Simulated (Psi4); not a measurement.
C2H4NO (SMILES CC([NH])=O), doublet, at a GFN2-xTB geometry.

Here is a job for Psi4.
```
memory 2 GB

molecule {
0 2
  O     0.52038037    1.10899932    0.47787017
  C     0.07362476    0.04155692    0.01629218
  N     0.97908963   -0.79537771   -0.38307541
  C    -1.37266602   -0.31112209   -0.09746586
  H    -1.87439289    0.42856119   -0.71790388
  H    -1.47291315   -1.29927869   -0.53410739
  H    -1.82638734   -0.28731230    0.89115672
  H     1.95127056   -0.52892976   -0.29353686
}

set basis cc-pvdz
set reference uhf
set freeze_core true

energy('ccsd(t)')
print_variables()
```

**Question.** What is the computed number of basis functions (CCSD(T)/cc-pVDZ (Psi4))?

**Answer.** 76

**Question.** What is the computed SCF-reference <S^2> (CCSD(T)/cc-pVDZ)?

**Answer.** 0.781

**Question.** Estimate the total energy that CCSD(T)/cc-pVDZ returns for this input.

**Answer.** -207.9822 Eh

**Question.** Give the MP2 correlation energy at the level CCSD(T)/cc-pVDZ.

**Answer.** -0.6140 Eh

These values belong to the state on which the SCF converged, which isn't shown to be the lowest.
